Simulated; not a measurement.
Values are calculated unless marked as measured or tabulated.
Question: The mean radii <r> (bohr) of the occupied orbitals of an atom or ion are listed with their occupations. Level of theory: scalar-relativistic Kohn-Sham, PBEsol, spin-polarised, spherical densities, finite nucleus; Fermi nuclear charge, rms radius of each element as measured or else 0.836 A^(1/3) + 0.57 fm (a radial shooting solver on a logarithmic mesh with Libxc functionals).

| orbital | occ. | <r> |
|---|---|---|
| 1s up | 1 | 0.009812 |
| 1s down | 1 | 0.009812 |
| 2s up | 1 | 0.04120 |
| 2s down | 1 | 0.04120 |
| 2p up | 3 | 0.04156 |
| 2p down | 3 | 0.04156 |
| 3s up | 1 | 0.1076 |
| 3s down | 1 | 0.1076 |
| 3p up | 3 | 0.1173 |
| 3p down | 3 | 0.1173 |
| 3d up | 5 | 0.1083 |
| 3d down | 5 | 0.1083 |
| 4s up | 1 | 0.2295 |
| 4s down | 1 | 0.2295 |
| 4p up | 3 | 0.2578 |
| 4p down | 3 | 0.2577 |
| 4d up | 5 | 0.2662 |
| 4d down | 5 | 0.2662 |
| 4f up | 7 | 0.2527 |
| 4f down | 7 | 0.2527 |
| 5s up | 1 | 0.4527 |
| 5s down | 1 | 0.4527 |
| 5p up | 3 | 0.5239 |
| 5p down | 3 | 0.5239 |
| 5d up | 5 | 0.5904 |
| 5d down | 5 | 0.5899 |
| 6s up | 1 | 0.9084 |
| 6s down | 1 | 0.9045 |
| 5f up | 7 | 0.6966 |
| 5f down | 7 | 0.6935 |
| 6p up | 3 | 1.092 |
| 6p down | 2 | 1.088 |
| 6d up | 2 | 1.323 |

Name the element and its charge. Open shells, if any, are filled with parallel spins first.

Answer: Z = 112, copernicium, charge +11: Cn11+ in [Hg] 5f14 6p5 6d2. The 1s radius gives Z: for a bare nucleus <r> = (2 gamma + 1)/(2Z) with gamma = sqrt(1 - (Z/c)^2), 0.009609 bohr for Z = 112, and screening makes it slightly larger (0.009812 here). The occupations add up to 101, and the charge is Z minus that.

Time and hardware: the run behind this took 0.52 s of wall time on one thread (processor not recorded).
